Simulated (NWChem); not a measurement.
System: AlH$_{4}$OCl; SMILES of its parts O.[AlH2][Cl]

The following NWChem deck was run.

```
start job
memory heap 200 mb stack 900 mb global 1100 mb
geometry units angstroms noautoz
  Al     0.833187    -0.500074    -0.064504
  H      1.613256    -0.595866    -1.439226
  H      1.444782    -0.998639     1.318934
  Cl    -0.573260     1.142876     0.083372
  O     -0.687958    -1.806968    -0.222176
  H     -1.476136    -1.236140    -0.197940
  H     -0.769432    -2.434329     0.509602
end
basis spherical
  Al library 6-31g*
  H library 6-31g*
  Cl library 6-31g*
  O library 6-31g*
end
dft
  xc mn15
  grid xfine
  iterations 150
  mulliken
end
task dft gradient
```

NWChem printed, in part:

```
             Northwest Computational Chemistry Package (NWChem) 7.3.0
             --------------------------------------------------------

 C1  symmetry detected

                             Geometry "geometry" -> ""
                             -------------------------

 Output coordinates in angstroms (scale by  1.889725989 to convert to a.u.)

  No.       Tag          Charge          X              Y              Z
 ---- ---------------- ---------- -------------- -------------- --------------
    1 Al                  13.0000     0.83827131    -0.50792130    -0.00633534
    2 H                    1.0000     1.57455904    -0.86075958    -1.36314404
    3 H                    1.0000     1.35647892    -0.99878121     1.41740397
    4 Cl                  17.0000    -0.23150147     1.37750131    -0.00273444
    5 O                    8.0000    -0.90347884    -1.51253605    -0.06773663
    6 H                    1.0000    -1.56951827    -0.80312161    -0.09565028
    7 H                    1.0000    -1.09569110    -2.05159459     0.71212824

 Effective nuclear repulsion energy (a.u.)     144.2988871638

                                 NWChem DFT Module
                                 -----------------

 Summary of "ao basis" -> "ao basis" (spherical)
 ------------------------------------------------------------------------------
       Tag                 Description            Shells   Functions and Types
 ---------------- ------------------------------  ------  ---------------------
 Al                          6-31g*                  8       18   4s3p1d
 H                           6-31g*                  2        2   2s
 Cl                          6-31g*                  8       18   4s3p1d
 O                           6-31g*                  6       14   3s2p1d

            General Information
            -------------------
          SCF calculation type: DFT
          Wavefunction type:  closed shell.
          No. of atoms     :     7
          No. of electrons :    42
           Alpha electrons :    21
            Beta electrons :    21
          Charge           :     0
          Spin multiplicity:     1
          Use of symmetry is: off; symmetry adaption is: off
          Maximum number of iterations: 150
          AO basis - number of functions:    58
                     number of shells:    30
          Convergence on energy requested:  1.00D-06
          Convergence on density requested:  1.00D-05
          Convergence on gradient requested:  5.00D-04

              XC Information
              --------------
                         MN15 Method XC Functional
                     Hartree-Fock (Exact) Exchange  0.440
                          MN15 Exchange Functional  1.000
                        MN15 Correlation Potential  1.000

             Grid Information
             ----------------
          Grid used for XC integration:  xfine
          Radial quadrature: Mura-Knowles
          Angular quadrature: Lebedev.
          Tag              B.-S. Rad. Rad. Pts. Rad. Cut. Ang. Pts.
          ---              ---------- --------- --------- ---------
          Al                  1.25      125           9.0      1454
          H                   0.35      100          10.0      1202
          Cl                  1.00      125          10.0      1454
          O                   0.60      100           9.0      1454
          Grid pruning is: on
          Number of quadrature shells:   750
          Spatial weights used:  Erf1

      Superposition of Atomic Density Guess
      -------------------------------------

 Sum of atomic energies:        -778.05651581

      Non-variational initial energy
      ------------------------------

 Total energy =    -778.664697
 1-e energy   =   -1363.689528
 2-e energy   =     440.725944
 HOMO         =      -0.348966
 LUMO         =       0.035959

     ---------------------------------------------
      Total Density - Mulliken Population Analysis
     ---------------------------------------------

    Atom       Charge   Shell Charges
 -----------   ------   -------------------------------------------------------
    1 Al  13    12.29   2.00  2.00  5.97  0.83  0.90  0.24  0.20  0.15
    2 H    1     1.17   0.48  0.69
    3 H    1     1.18   0.48  0.69
    4 Cl  17    17.56   2.00  2.00  5.98  1.38  3.78  0.57  1.84  0.01
    5 O    8     8.94   2.00  0.91  3.06  0.91  2.06  0.01
    6 H    1     0.44   0.34  0.10
    7 H    1     0.43   0.34  0.09

   convergence    iter        energy       DeltaE   RMS-Dens  Diis-err
 ---------------- ----- ----------------- --------- --------- ---------
 d= 0,ls=0.0,diis     1   -779.9272373550 -9.24D+02  1.15D-02  6.07D-01
 d= 0,ls=0.0,diis     2   -779.9617777585 -3.45D-02  4.86D-03  9.74D-02
 d= 0,ls=0.0,diis     3   -779.9687782778 -7.00D-03  1.65D-03  3.81D-02
 d= 0,ls=0.0,diis     4   -779.9723309724 -3.55D-03  4.39D-04  9.70D-04
 d= 0,ls=0.0,diis     5   -779.9724353091 -1.04D-04  1.17D-04  4.51D-05
  Resetting Diis
 d= 0,ls=0.0,diis     6   -779.9724419835 -6.67D-06  2.29D-05  8.82D-07
 d= 0,ls=0.0,diis     7   -779.9724421527 -1.69D-07  5.20D-06  4.61D-08

         Total DFT energy =     -779.972442152686
      One electron energy =    -1366.331940127387
           Coulomb energy =      498.799815156743
    Exchange-Corr. energy =      -56.739204345880
 Nuclear repulsion energy =      144.298887163838

 Numeric. integr. density =       41.999999907910

                       DFT Final Molecular Orbital Analysis
                       ------------------------------------

 Vector   19  Occ=2.000000D+00  E=-3.569316D-01
              MO Center=  2.0D-01,  7.2D-01, -2.0D-01, r^2= 2.9D+00
   Bfn.  Coefficient  Atom+Function         Bfn.  Coefficient  Atom+Function
  ----- ------------  ---------------      ----- ------------  ---------------
    31      0.580822  4 Cl pz                35      0.293113  4 Cl pz
    27     -0.226760  4 Cl pz                 9      0.220463  1 Al pz
    19     -0.155140  2 H  s                 30     -0.146713  4 Cl py
    20     -0.121036  2 H  s                  5     -0.091595  1 Al pz
    13      0.088849  1 Al pz                45     -0.077063  5 O  pz

 Vector   20  Occ=2.000000D+00  E=-3.465719D-01
              MO Center= -1.2D-01,  1.0D+00,  1.2D-02, r^2= 2.2D+00
   Bfn.  Coefficient  Atom+Function         Bfn.  Coefficient  Atom+Function
  ----- ------------  ---------------      ----- ------------  ---------------
    29      0.627652  4 Cl px                33      0.334334  4 Cl px
    30      0.252228  4 Cl py                25     -0.245367  4 Cl px
    34      0.152662  4 Cl py                46      0.113496  5 O  s
    44      0.104319  5 O  py                26     -0.098815  4 Cl py
     8      0.092439  1 Al py                22     -0.081530  3 H  s

 Vector   21  Occ=2.000000D+00  E=-3.094242D-01
              MO Center=  9.2D-01, -2.6D-01, -2.2D-02, r^2= 3.8D+00
   Bfn.  Coefficient  Atom+Function         Bfn.  Coefficient  Atom+Function
  ----- ------------  ---------------      ----- ------------  ---------------
    31      0.396064  4 Cl pz                 9     -0.266027  1 Al pz
    20      0.261920  2 H  s                 22     -0.261385  3 H  s
    35      0.240442  4 Cl pz                19      0.227704  2 H  s
    21     -0.218127  3 H  s                 27     -0.154153  4 Cl pz
     5      0.117126  1 Al pz                13     -0.063870  1 Al pz

 Vector   22  Occ=0.000000D+00  E= 1.700719D-02
              MO Center=  2.7D-01, -9.3D-01,  1.6D-01, r^2= 5.5D+00
   Bfn.  Coefficient  Atom+Function         Bfn.  Coefficient  Atom+Function
  ----- ------------  ---------------      ----- ------------  ---------------
    46      0.727214  5 O  s                 11      0.555368  1 Al px
    12      0.453829  1 Al py                58     -0.365315  7 H  s
     8      0.250016  1 Al py                10     -0.247804  1 Al s
     7      0.237614  1 Al px                56     -0.218396  6 H  s
    33     -0.184052  4 Cl px                29     -0.178288  4 Cl px

 Vector   23  Occ=0.000000D+00  E= 5.110704D-02
              MO Center=  3.7D-01, -3.0D-01,  1.1D-01, r^2= 6.1D+00
   Bfn.  Coefficient  Atom+Function         Bfn.  Coefficient  Atom+Function
  ----- ------------  ---------------      ----- ------------  ---------------
    12      0.829747  1 Al py                10      0.758374  1 Al s
    32     -0.679884  4 Cl s                 46     -0.460321  5 O  s
    11     -0.444687  1 Al px                58      0.395992  7 H  s
     8      0.311173  1 Al py                34      0.284085  4 Cl py
    56      0.221932  6 H  s                 28     -0.202250  4 Cl s

[...]

                         DFT ENERGY GRADIENTS

    atom               coordinates                        gradient
                 x          y          z           x          y          z
   1 Al      1.584103  -0.959832  -0.011972   -0.002003   0.000935   0.000143
   2 H       2.975485  -1.626600  -2.575969    0.002104  -0.001278  -0.003783
   3 H       2.563373  -1.887423   2.678505    0.001497  -0.001568   0.003700
   4 Cl     -0.437474   2.603100  -0.005167   -0.001908   0.001799  -0.000239
   5 O      -1.707327  -2.858279  -0.128004   -0.003183  -0.000286   0.002956
   6 H      -2.965959  -1.517680  -0.180753    0.004226  -0.004130   0.002214
   7 H      -2.070556  -3.876952   1.345727   -0.000732   0.004528  -0.004992
```

Level: MN15/6-31G* (spherical d). Structure relaxed at the PBE0/def2-SVP level.
